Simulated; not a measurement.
Reaction (substitution at a C–C bond): `CCC[SiH2]O` + `[OH][AlH2]` → `CC[O][AlH2]` + `C[SiH2]O`

Gas-phase electronic energies from the program, PBE0-D4/def2-TZVP geometries. CCSD(T)/CBS adds triple-zeta CCSD(T) − MP2 to the extrapolated MP2 energy (def2 sets, frozen cores). This one scheme is used for every species. DFT in def2-TZVPP. Each species was taken in one conformer, which may not be the lowest.

(1) Is it downhill or uphill in electronic energy at CCSD(T)/CBS, and by how much? (Best estimate.)

(2) What do these levels give: PBE-D4, r2SCAN-D4, PBE0-D4, ωB97X-V, r2SCAN, HF/def2-TZVPP, CCSD/def2-TZVPP, CCSD(T)/def2-TZVPP, MP2/def2-QZVPP, SCS-MP2/def2-QZVPP, HF/CBS(def2), MP2/CBS(def2)? (Estimate.)

Largest T1 diagnostic among the species: 0.012.

Answers

(1) The program gave: Uphill: ΔE = +35.1 kJ/mol.

(2) The calculation gave: PBE-D4 29.5, r2SCAN-D4 27.6, PBE0-D4 31.3, ωB97X-V 28.3, r2SCAN 26.3, HF/def2-TZVPP 15.6, CCSD/def2-TZVPP 31.4, CCSD(T)/def2-TZVPP 32.8, MP2/def2-QZVPP 39.6, SCS-MP2/def2-QZVPP 34.0, HF/CBS(def2) 15.1, MP2/CBS(def2) 40.8 kJ/mol.

The D4 term adds +6.5 kJ/mol with B3LYP and +3.8 kJ/mol with PBE0; it sums over pairs of atoms, weighted by their polarisabilities, and B3LYP, whose exchange is more repulsive, gets the larger term. In def2-TZVPP, CCSD(T) changes the Hartree–Fock value by +17.2 kJ/mol (the triples alone add +1.4 kJ/mol) and MP2 changes it by +22.9 kJ/mol.

B3LYP here is the variant with VWN-RPA as its local correlation; programs differ in this.

Wall times of runs on species here (5 to 15 atoms): PBE0-D4/def2-TZVPP single point (4 runs), 0.7 to 3.9 s each on 2 to 4 threads; wB97X-V/def2-TZVPP single point (4 runs), 2.2 to 13 s each on 2 to 4 threads; PBE0-D4/def2-TZVP relaxation (4 runs), 2.9 to 45 s each on 2 to 4 threads; PBE0-D4/def2-TZVP vibrational analysis (3 runs), 22 s to 3.3 min each on 2 threads. The processor was AMD EPYC 7B13 (where recorded). Some hosts were shared, so the times are rough. The program was a development build.
